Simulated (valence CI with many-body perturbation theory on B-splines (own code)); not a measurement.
# Ladder of approximations for Ts35+

Computed by relativistic CI+MBPT: four valence electrons over a frozen Dirac-Fock core [Xe] 4f14 5d10, radial functions for each j: 8 s, 8 p, 9 d, 9 f, 6 g, 3 h, 2 i, with the one-electron correlation potential Σ1 (screened to all orders), the two-electron term Σ2, the three-electron term Σ3, Breit, model QED; selected single and double excitations, second order for the rest, scaled by the run's own slope (own B-spline code, finite nucleus).

The last digits are not significant, and no measured levels were compared; by estimate large intervals hold to a few tenths of a per cent, small ones and those within an open d or f shell to about a per cent. Core correlation moves these levels by up to 15000 cm⁻¹, and in measured spectra 5 to 20 % of such shifts remained as error; rates that hang on mixing are uncertain with them. The start configuration was taken from a lighter ion of the sequence.

Each rung adds one term. CI alone is the Dirac-Coulomb CI over the frozen core; QED comes last and gives the full result, which names the levels. Energies are above (5f5/2^4) J=4 on the same rung, in cm⁻¹.

Levels are named by their leading jj configuration (3d3/2^4 stands for four electrons in 3d with j = 3/2), which in mixed levels can hold well under half, so a name can repeat and another be missing. Letters in brackets count levels of one name in rising energy.

| Level | CI alone | + Σ1 | + Σ2 | + Σ3 | + Breit | Full |
| --- | --- | --- | --- | --- | --- | --- |
| (5f5/2^4) J=2 | 22246 | 22239 | 21266 | 21624 | 21998 | 21994 |
| (5f5/2^4) J=0 | 72600 | 72701 | 70236 | 70557 | 71227 | 71262 |
| (5f5/2^3 5f7/2) J=5 [a] | 78852 | 80319 | 81542 | 81638 | 79357 | 79703 |
| (5f5/2^3 5f7/2) J=4 [a] | 92204 | 93631 | 94440 | 94523 | 92493 | 92826 |
| (5f5/2^3 5f7/2) J=1 [a] | 95971 | 97436 | 98024 | 98484 | 96731 | 97072 |
| (5f5/2^3 5f7/2) J=6 [a] | 102523 | 104070 | 104218 | 104150 | 101338 | 101698 |
| (5f5/2^3 5f7/2) J=3 [a] | 103909 | 105384 | 106132 | 106375 | 104344 | 104686 |
| (5f5/2^3 5f7/2) J=2 [a] | 105339 | 106811 | 106839 | 107121 | 105228 | 105568 |
| (5f5/2^3 5f7/2) J=7 | 108221 | 109715 | 108657 | 108533 | 105523 | 105868 |
| (5f5/2^3 5f7/2) J=3 [b] | 108016 | 109495 | 109244 | 109685 | 107841 | 108186 |
| (5f5/2^3 5f7/2) J=8 | 112001 | 113466 | 111738 | 111737 | 108459 | 108798 |
| (5f5/2^3 5f7/2) J=2 [b] | 115047 | 116575 | 117229 | 117004 | 115018 | 115372 |
| (5f5/2^3 5f7/2) J=5 [b] | 126127 | 127668 | 126585 | 126645 | 124204 | 124559 |
| (5f5/2^3 5f7/2) J=4 [b] | 138325 | 139883 | 137805 | 138624 | 136384 | 136741 |
| (5f5/2^3 5f7/2) J=1 [b] | 146742 | 148303 | 146609 | 147076 | 145555 | 145923 |
| (5f5/2^3 5f7/2) J=4 [c] | 159062 | 160812 | 158823 | 159017 | 156674 | 157084 |
| (5f5/2^3 5f7/2) J=6 [b] | 163830 | 165495 | 162451 | 162774 | 160139 | 160523 |
| (5f5/2^3 6s) J=4 | 133289 | 130420 | 143949 | 144563 | 152203 | 160557 |
| (5f5/2^3 5f7/2) J=5 [c] | 172495 | 174343 | 171367 | 171661 | 169087 | 169512 |
| (5f5/2^3 5f7/2) J=3 [c] | 172022 | 173788 | 170845 | 171412 | 169304 | 169709 |
| (5f5/2^3 5f7/2) J=2 [c] | 171939 | 173755 | 170985 | 171572 | 169459 | 169874 |
| (5f5/2^2 5f7/2^2) J=6 [a] | 172216 | 175051 | 177032 | 177045 | 172563 | 173242 |
| (5f5/2^3 6s) J=5 | 145940 | 143074 | 158199 | 158621 | 166106 | 174432 |
| (5f5/2^2 5f7/2^2) J=7 [a] | 185542 | 188513 | 189760 | 189791 | 184752 | 185454 |
| (5f5/2^2 5f7/2^2) J=8 [a] | 192521 | 195483 | 195991 | 196093 | 190753 | 191452 |
| (5f5/2^2 5f7/2^2) J=4 [a] | 190415 | 193338 | 195427 | 195409 | 191241 | 191941 |
| (5f5/2^2 5f7/2^2) J=5 [a] | 193182 | 196048 | 197293 | 197303 | 193075 | 193750 |
| (5f5/2^3 6s) J=1 | 166760 | 163945 | 176612 | 177386 | 185448 | 193801 |
| (5f5/2^2 5f7/2^2) J=2 [a] | 192915 | 195846 | 198168 | 198480 | 194576 | 195268 |
| (5f5/2^2 5f7/2^2) J=3 [a] | 195418 | 198373 | 200251 | 200610 | 196487 | 197179 |
| (5f5/2^3 6s) J=2 [a] | 171862 | 169045 | 182378 | 183151 | 191160 | 199500 |

Task: How does the ionisation energy move along the ladder, and which term matters most?

Result: CI alone 1077.5, + Σ1 1080.7, + Σ2 1084.7, + Σ3 1084.6, + Breit 1084.3, + QED 1084.4 eV. The largest step is Σ2, 4.0 eV.

The calculation behind this took 5.6 min on one thread of Intel Xeon at 2.3 GHz. The host was shared with other jobs, which can slow a run.
